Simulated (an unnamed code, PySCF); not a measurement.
Members of the series Al-XY, Y = methyl; each row names its spin state. Isolated molecules, 0 K electronic values unless said otherwise. One relaxed conformer stands for each flexible species; it need not be the lowest. Strings in code marks are SMILES.

Quantity: adiabatic spin-state energy, in kcal/mol.

Level 1: B3LYP/aug-cc-pVTZ // PBE0-D3(BJ)/def2-TZVPD (unnamed code)
Level 2: LC-ωPBE/aug-cc-pVTZ // PBE0-D3(BJ)/def2-TZVPD (unnamed code)
Level 3: PBE-D3(BJ)/def2-TZVPD // PBE0-D3(BJ)/def2-TZVPD (PySCF)
Level 4: PBE0/aug-cc-pVTZ // PBE0-D3(BJ)/def2-TZVPD (unnamed code)

```
species                                                     level 2  level 3  level 4
----------------------------------------------------------  -------  -------  -------
`[C-]#[N+][Al-][CH3]`: multiplicity 3 minus multiplicity 1     21.4     25.1     22.8
`C=[CH][Al-][CH3]`: multiplicity 3 minus multiplicity 1        12.4     14.6     13.1
`[CH3][Al-][C]#N`: multiplicity 3 minus multiplicity 1         16.4     19.3     17.6
`[CH3][Al-][CH3]`: multiplicity 3 minus multiplicity 1         14.5     21.3     15.7
`[CH3][Al-][NH2]`: multiplicity 3 minus multiplicity 1         23.5     30.1     24.1
```

What does level 1 give for each?


- `[C-]#[N+][Al-][CH3]`: multiplicity 3 minus multiplicity 1: 27.3
- `C=[CH][Al-][CH3]`: multiplicity 3 minus multiplicity 1: 17.2
- `[CH3][Al-][C]#N`: multiplicity 3 minus multiplicity 1: 22.4
- `[CH3][Al-][CH3]`: multiplicity 3 minus multiplicity 1: 19.7
- `[CH3][Al-][NH2]`: multiplicity 3 minus multiplicity 1: 27.9
